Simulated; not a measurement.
Problem. Rn46+, configuration [Kr] 4d4. Calculated with a radial shooting solver on a logarithmic mesh with Libxc functionals: scalar-relativistic Kohn-Sham, BLYP, spin-polarised, spherical densities, finite nucleus; open shells are filled with parallel spins first (spin-orbit coupling, left out, can overturn this in heavy ions); Fermi nuclear charge, rms radius 5.6915 fm. Some entries of the table are withheld. Estimate them.

orbital  occ.  eigenvalue (eV)  <r> (bohr)  <1/r> (bohr^-1)
1s up       1        -100806.1     0.01504            109.2
1s down     1        -100806.0     0.01504            109.2
2s up       1        -20197.95     0.06323            25.71
2s down     1        -20192.40     0.06323            25.72
2p up       3        -17476.59     0.05797            22.19
2p down     3        -17471.93     0.05796            22.19
3s up       1        -6586.170      0.1616            9.622
3s down     1        -6583.336      0.1616            9.624
3p up       3        -5812.478      0.1638            8.618
3p down     3        -5809.324      0.1637            8.621
3d up       5        -5088.239      0.1481            8.051
3d down     5        -5083.554      0.1481            8.051
4s up       1        -2990.015      0.3277              (1)
4s down     1        -2976.093      0.3277              (2)
4p up       3        -2707.138      0.3411            4.191
4p down     3        -2693.429      0.3413            4.187
4d up       4              (3)      0.3393            3.911
4d down     0              (4)      0.3396            3.909

Solution. 
(1) 4s up <1/r> (bohr^-1): 4.581
(2) 4s down <1/r> (bohr^-1): 4.580
(3) 4d up eigenvalue (eV): -2420.920
(4) 4d down eigenvalue (eV): -2407.204

Timing: the run behind this took 0.18 s of wall time on one thread (processor not recorded).
